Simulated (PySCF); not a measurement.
Results of a calculation; reference values are marked as such.
**GePH3ClO5**

GePH3ClO5 is a small molecule (built as: Ge site whose three back bonds go to OH, Cl, OP(=O)(OH)2), neutral, doublet. The structure, one conformer, was relaxed in the gas phase by PBE0-D3(BJ)/def2-SVP. No frequency run checks that it is a minimum.

SMILES: O=P(O)(O)[O][Ge]([OH])[Cl]

```xyz
11

Ge   -0.994    0.399    1.842
O    -0.808    2.000    1.155
Cl   -3.085   -0.167    1.876
O    -0.228   -0.755    0.629
P     0.640   -0.291   -0.625
O     1.030    1.143   -0.617
O     1.889   -1.295   -0.658
O    -0.242   -0.723   -1.882
H    -0.081    1.970    0.481
H     2.711   -0.817   -0.486
H    -0.798   -1.493   -1.705
```
(Å; atoms numbered from 1)

EPR values by unrestricted B3LYP, IGLO-III on Cl O P, def2-TZVP-core on Ge, pcH-1 on H (-core: s and p functions uncontracted, three tight s functions added).

**Question.** Predict g and the largest hyperfine couplings. Where does the spin sit?

**Answer.** g = 1.9943, 2.0035, 2.0052. The spin sits on Ge1 (63 %, bonded to 1 Cl + 2 O) by Mulliken populations.
```csv
atom,isotope,isotropic (MHz),"dipolar, principal values (MHz)"
Ge1,73Ge,-524.4,"-39.6, 18.7, 20.9"
Cl3,35Cl,38.7,"-36.9, -36.4, 73.3"
O2,17O,-35.6,"-55.5, 27.3, 28.2"
O4,17O,-67.0,"-21.6, 10.6, 11.0"
P5,31P,23.5,"-3.1, -2.0, 5.1"
H9,1H,-5.1,"-13.0, -3.0, 16.0"
```

**Question.** How do the isotropic couplings move with BHandHLYP?

**Answer.** Ge1 -524.4 to -551.3 MHz, Cl3 38.7 to 40.0 MHz, O2 -35.6 to -42.5 MHz, O4 -67.0 to -70.3 MHz.

Hyperfine couplings lack scalar relativity, which matters from Cu on.

Of two timed runs behind this (inputs of 11 atoms), the shorter took 6.1 min of wall time and the longer 6.5 min, on one thread of Arm Neoverse V2. The hosts were shared with other jobs.
